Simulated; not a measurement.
Values are calculated unless marked as measured or tabulated.
Species: Mt. Configuration: [Hg] 5f14 6p4 6d7 7s2 7d2 (a chosen configuration; the ground configuration is not known).

Level of theory: Dirac Kohn-Sham, PBEsol, spin-unpolarised, spherical densities, finite nucleus; open shells are shared between the two j in proportion to 2j + 1; Fermi nuclear charge, rms radius 6.02 fm (estimated from 0.836 A^(1/3) + 0.57 fm) (a radial shooting solver on a logarithmic mesh with Libxc functionals).

Energy parts (eV):
| part | energy |
|---|---|
| total | -1195550.72 |
| kinetic | 1656113.10 |
| electron-nucleus | -3262603.50 |
| Hartree | 428735.62 |
| exchange-correlation | -17795.94 |

Orbitals (lengths in bohr, moments of r in powers of bohr; r(max) is where P^2 peaks):
orbital     occ.  eigenvalue (eV)    r(max)
1s1/2          2        -177749.1  0.005679
2s1/2          2        -35646.46   0.03652
2p1/2          2        -34696.01   0.02425
2p3/2          4        -25404.67   0.03572
3s1/2          2        -9483.993    0.1047
3p1/2          2        -9020.502   0.09547
3p3/2          4        -6788.708    0.1178
3d3/2          4        -6058.282   0.08922
3d5/2          6        -5663.548   0.09476
4s1/2          2        -2673.644    0.2319
4p1/2          2        -2448.720    0.2262
4p3/2          4        -1820.076    0.2673
4d3/2          4        -1468.056    0.2534
4d5/2          6        -1363.540    0.2641
4f5/2          6        -900.5621    0.2168
4f7/2          8        -870.1756    0.2214
5s1/2          2        -683.5773    0.4639
5p1/2          2        -584.6959    0.4691
5p3/2          4        -408.7183    0.5476
5d3/2          4        -264.2629    0.5689
5d5/2          6        -238.9408    0.5917
6s1/2          2        -129.3558    0.9319
6p1/2    1.33333         -95.0761    0.9833
5f5/2          6         -71.0920    0.6485
5f7/2          8         -66.1084    0.6617
6p3/2    2.66667         -60.1198     1.177
6d3/2        2.8         -21.0798     1.423
6d5/2        4.2         -18.1631     1.502
7s1/2          2         -18.1270     2.114
7d3/2        0.8          -1.2549     5.926
7d5/2        1.2          -1.1550     6.239

The highest occupied level is 7d5/2 at -1.155 eV. The density falls to 0.001 e/bohr^3 at r = 5.04 bohr.

Time and hardware: the calculation behind this took 0.28 s (wall time) on one thread (processor not recorded).
